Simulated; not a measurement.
The numbers below are computed, except where a source is named.
All-electron atom: Es V in [Hg] 5f10 6p5 (not the ground configuration). Code: a radial shooting solver on a logarithmic mesh with Libxc functionals. Model: scalar-relativistic Kohn-Sham, SCAN, spin-polarised, spherical densities, finite nucleus; open shells are filled with parallel spins first (spin-orbit coupling, left out, can overturn this in heavy ions); meta-GGA in the generalised Kohn-Sham scheme; Fermi nuclear charge, rms radius 5.85 fm (estimated from 0.836 A^(1/3) + 0.57 fm).

Local quantities along the radius. ELF = 1/(1 + alpha^2) is the electron localisation function; alpha = (tau - tau_W)/tau_unif compares the Pauli kinetic energy density with that of the uniform gas (summed over spins); -r V(r) is the screened charge that the Kohn-Sham potential of spin up presents (atomic units). tau is taken from the large components.

r (bohr)	ELF	alpha	-r V(r)
0.001211	1.000	0.02236	98.18
0.001398	0.999	0.02468	98.04
0.001628	0.999	0.02772	97.87
0.00188	0.999	0.03133	97.68
0.002171	0.999	0.03591	97.47
0.002507	0.998	0.04181	97.23
0.002895	0.998	0.04953	96.95
0.003371	0.996	0.06052	96.61
0.003893	0.994	0.07486	96.24
0.004496	0.991	0.09489	95.83
0.005192	0.985	0.1235	95.36
0.006044	0.972	0.1683	94.80
0.006981	0.949	0.2323	94.20
0.008062	0.902	0.3289	93.55
0.00931	0.817	0.4740	92.83
0.01075	0.682	0.6828	91.85
0.01252	0.515	0.9707	90.68
0.01446	0.392	1.247	89.84
0.0167	0.337	1.402	88.43
0.01928	0.357	1.342	87.03
0.02227	0.445	1.117	85.33
0.02592	0.580	0.8514	84.07
0.02994	0.689	0.6723	82.06
0.03457	0.743	0.5875	80.02
0.03993	0.736	0.5991	77.84
0.04611	0.656	0.7242	75.33
0.05368	0.499	1.003	72.38
0.062	0.373	1.296	69.78
0.0716	0.360	1.334	66.69
0.08269	0.468	1.066	63.37
0.0955	0.620	0.7823	60.43
0.1112	0.701	0.6532	56.67
0.1284	0.659	0.7186	52.95
0.1483	0.489	1.022	48.88
0.1713	0.332	1.418	45.23
0.1978	0.360	1.333	41.34
0.2302	0.557	0.8914	37.44
0.2659	0.696	0.6607	33.79
0.3071	0.702	0.6511	30.17
0.3546	0.571	0.8668	25.67
0.4096	0.361	1.329	23.49
0.4768	0.307	1.503	20.30
0.5507	0.469	1.063	17.43
0.636	0.631	0.7651	15.32
0.7345	0.629	0.7674	12.93
0.855	0.528	0.9464	10.57
0.9875	0.451	1.103	9.027
1.14	0.446	1.114	7.754
1.317	0.488	1.024	6.771
1.521	0.515	0.9699	6.040
1.771	0.476	1.049	5.487
2.045	0.360	1.332	5.651
2.362	0.193	2.045	4.558
2.727	0.065	3.791	4.450
3.15	0.013	8.555	4.340
3.667	0.002	25.47	4.211
4.235	0.000	90.84	4.111
4.891	0.000	413.5	4.047

On this mesh the ELF has minima near r = 0.017, 0.072, 0.17, 0.48, 1.1 bohr, which separate the shells, and maxima near 0.035 (0.74), 0.11 (0.70), 0.31 (0.70), 0.64 (0.63), 1.5 (0.52).

Run time: the run behind this took 0.4 s on one thread (processor not recorded).
